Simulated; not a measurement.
Q: Charge is removed step by step from the 5p down level of Tm2+, starting from [Kr] 4d10 4f13 5s2 5p(up 3, down 3). Code: a radial shooting solver on a logarithmic mesh with Libxc functionals. Model: scalar-relativistic Kohn-Sham, PBE, spin-polarised, spherical densities, finite nucleus; open shells are filled with parallel spins first (spin-orbit coupling, left out, can overturn this in heavy ions); Fermi nuclear charge, rms radius 5.2256 fm. At the starting occupation the eigenvalue is -41.312 eV. Estimate the energy to remove one whole electron from this level, the eigenvalue at the end, and how far E(n) bends from a straight line.

A: Delta-SCF 47.835 eV; final eigenvalue -54.572 eV; the deviation from the straight line is -1.658 eV at 0.5 electron removed, the largest on the grid computed. Slater's transition state (half an electron removed) gives 47.846 eV. Integrating minus the eigenvalue over the occupation (Janak's theorem) gives 47.878 eV. In this scalar-relativistic scheme the density is built from large components alone, so the theorem holds only approximately. The mean slope of the eigenvalue, de/dn, is 13.3 eV per electron.

Cost: 9 timed runs behind this took 0.25 to 0.32 s of wall time each (median 0.3 s), on one thread (processor not recorded).
